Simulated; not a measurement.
Two isomers of C3H9NSi: A = `CC(C)[Si]N`, B = `C=CCN[SiH3]`.

Gas-phase electronic energies from the program, PBE0-D4/def2-TZVP geometries. CCSD(T)/CBS adds triple-zeta CCSD(T) − MP2 to the extrapolated MP2 energy (def2 sets, frozen cores). Functionals use def2-TZVPP. B3LYP here is the variant with VWN-RPA as its local correlation; programs differ in this. One conformer a species, not always the lowest.

A:

Z-matrix (Å, degrees):
```
C
C 1 1.520
H 1 1.096 2 111.3
H 1 1.096 2 111.4 3 118.8
H 1 1.094 2 112.2 3 -121.1
C 2 1.531 1 111.4 3 -62.5
Si 2 1.926 1 118.5 3 63.4
H 2 1.102 1 108.5 3 -179.9
H 6 1.095 2 111.1 1 61.3
H 6 1.095 2 111.3 1 -58.1
H 6 1.094 2 112.1 1 -178.7
N 7 1.707 2 100.8 1 -2.5
H 12 1.010 7 126.5 2 0.4
H 12 1.008 7 121.4 2 -179.5
```

B:

```xyz
14

C    -1.781   -1.085   -1.539
C    -1.089   -0.741   -0.462
C    -0.468    0.604   -0.254
N     0.969    0.546   -0.063
Si    1.728    0.528    1.476
H    -1.954   -0.379   -2.345
H    -2.204   -2.076   -1.654
H    -0.919   -1.469    0.330
H    -0.906    1.077    0.634
H    -0.717    1.255   -1.101
H     1.451    0.117   -0.838
H     1.245    1.699    2.256
H     1.455   -0.682    2.311
H     3.194    0.607    1.250
```

Question: Which isomer does CCSD(T)/CBS put lower? Give the gap. (An estimate is asked.)

Answer: The calculation gave: A, by 44.3 kJ/mol.

Question: Give E(B) − E(A) in kJ/mol with B3LYP, BLYP-D4, B2PLYP, B3LYP-D4, LDA (SPW92), CCSD/def2-TZVPP, PBE0-D4. (Best estimate.)

Answer: The calculation gave: B3LYP 34.0, BLYP-D4 42.9, B2PLYP 37.3, B3LYP-D4 39.7, LDA (SPW92) 63.5, CCSD/def2-TZVPP 41.3, PBE0-D4 51.1. None reverses the order clearly.

Question: Does the order hold for the free energy at 298.15 K (harmonic terms from PBE0-D4)? (Estimate.)

Answer: the program gave: Yes: G(B) − G(A) = +23.5 kJ/mol, for one conformer each. Modes under 60 cm⁻¹, often nearly free rotors, make the harmonic entropy too high.

Largest T1 diagnostic: 0.012.

From PBE to PBE0 (25 % exact exchange), in def2-TZVPP and without D4, E(B) − E(A) moves by −3.7 kJ/mol. At CCSD(T), def2-SVP lies −4.1 kJ/mol from the extrapolated value and def2-TZVPP −0.5 kJ/mol.

Wall times of runs on species here (14 atoms): BLYP-D4/def2-TZVPP single point (2 runs), 2.6 to 2.9 s each; PBE0-D4/def2-TZVPP single point (2 runs), 3.4 to 4.2 s each; B3LYP-D4/def2-TZVPP single point (2 runs), 6 to 7.5 s each; PBE0-D4/def2-TZVP relaxation (2 runs), 67 to 94 s each; PBE0-D4/def2-TZVP vibrational analysis (2 runs), 3.3 to 4.2 min each; CCSD(T)/def2-TZVPP single point (2 runs), 4.3 to 5.4 min each. They ran on 4 threads of Arm Neoverse V2 (where recorded). Some hosts were shared, and the program was a development build.
